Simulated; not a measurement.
Starting geometry of a relaxation: CrO2F2, start shape: square planar, trans F/O, F/O.

```xyz
5

Cr    -0.0231    -0.0231     0.0000
F      1.9474    -0.0231     0.0000
F     -0.0231     1.9474     0.0000
O     -1.8781    -0.0231     0.0000
O     -0.0231    -1.8781     0.0000
```
Charge 0, spin multiplicity 1.

Does this structure survive relaxation with PBE0-D3(BJ)/def2-TZVP, restricted as run, and what comes out?

After 8 energy evaluations the energy has fallen by 90.4 kcal/mol and the intended bonds are there, in a shape that is four-coordinate with largest angles of 168° and 168°, trans F/O, F/O. The end point (C2v): saddle of order 2, 309i, 68i cm⁻¹. The lowest imaginary mode moves mainly O4, O5, F3, F2. The symmetry of the start probably held the run here.
Followed downhill from there, the structure relaxes by a further 96.5 kcal/mol and now the bonds are those of the previous point, in a shape that is tetrahedral (now against before: Cr–F 1.70 against 1.81 Å; sorted bond angles differing by up to 58°). The end point (C2v): minimum.

Final distances Cr1–F2 1.699 Å, Cr1–F3 1.699 Å, Cr1–O4 1.535 Å, Cr1–O5 1.535 Å; angles at Cr1 108, 110, 110, 110, 110, 110°.

Bonds are judged by distance (1.2 times the sum of covalent radii, 1.32 for bridging hydrogen, 1.5 where pieces are held stiffly; atoms across a flat four-ring of two O, N, S or halogen bridges, and doubly bridged s-block atoms, are not joined).
